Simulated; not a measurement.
Cf XCVIII, configuration 2p1 (not the ground configuration).

All-electron calculation, Dirac Kohn-Sham, exchange-only PBE, spin-unpolarised, spherical densities, finite nucleus; open shells are shared between the two j in proportion to 2j + 1; Fermi nuclear charge, rms radius 5.84 fm (estimated from 0.836 A^(1/3) + 0.57 fm). Program: a radial shooting solver on a logarithmic mesh with Libxc functionals.

Energy parts (eV):
| part | energy |
|---|---|
| total | -35803.52 |
| kinetic | 44469.83 |
| electron-nucleus | -80329.88 |
| Hartree | 276.30 |
| exchange | -219.77 |

Orbitals (lengths in bohr, moments of r in powers of bohr; r(90%) holds 90 % of the orbital's charge):
2p1/2: occ. 0.333333; eigenvalue (eV) -39733.05; <r^4> 7.471e-06; <r^2> 0.001859; r(90%) 0.0650; small-component weight 3.91e-02
2p3/2: occ. 0.666667; eigenvalue (eV) -33514.04; <r^4> 0.00001544; <r^2> 0.002836; r(90%) 0.0782; small-component weight 3.30e-02

The highest occupied level is 2p3/2 at -33514 eV. Summed over all electrons, <r^2> = 0.002510 bohr^2, which gives a Langevin (diamagnetic) susceptibility term of -0.00199 x 10^-6 cm^3/mol. The density falls to 0.001 e/bohr^3 at r = 0.21 bohr. The electron density at the nucleus is 3.905e+04 e/bohr^3.

Time and hardware: the run behind this took 0.03 s of wall time on one thread (processor not recorded).
